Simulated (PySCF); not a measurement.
H2BO3, doublet, geometry from GFN2-xTB.

PySCF was given this input:
```python
from pyscf import gto, scf
from pyscf.geomopt import geometric_solver
from pyscf.hessian import thermo

mol = gto.Mole()
mol.atom = '''
    O     1.356121   -0.475948    0.004171
    B     0.127060   -0.044593    0.000391
    O    -0.931013   -0.931284    0.002434
    O    -0.144784    1.308849   -0.005743
    H    -1.804404   -0.536246   -0.000625
    H    -1.073491    1.546281   -0.008227
'''
mol.basis = '6-31g'
mol.charge = 0
mol.spin = 1
mol.verbose = 3
mol.build()

def method(m):
    mf = scf.UHF(m)
    return mf

conv, mol_eq = geometric_solver.kernel(method(mol), maxsteps=100, convergence_set='GAU_TIGHT')
print('optimisation converged:', conv)
print(mol_eq.tostring(format='xyz'))
mf = method(mol_eq)
mf.kernel()
hess = mf.Hessian().kernel()
freq = thermo.harmonic_analysis(mf.mol, hess)
print('frequencies / cm-1', freq['freq_wavenumber'].round(1))
th = thermo.thermo(mf, freq['freq_au'], 298.15, 101325)
thermo.dump_thermo(mf.mol, th)
```

**Question.** What harmonic frequencies (imaginary ones negative) does HF/6-31G, optimisation and frequencies (PySCF) give?

**Answer.** 324, 427, 447, 478, 676, 880, 882, 956, 1463, 1510, 4125, 4131 cm⁻¹

**Question.** Estimate the Mulliken (on the basis functions themselves) charges in atom order that HF/6-31G, optimisation and frequencies returns for this input.

**Answer.** O1 -0.39, B2 1.09, O3 -0.79, O4 -0.79, H5 0.44, H6 0.44

**Question.** What is the computed dipole moment (HF/6-31G, optimisation and frequencies)?

**Answer.** 5.18 D

These values belong to the state on which the SCF converged, which isn't shown to be the lowest.
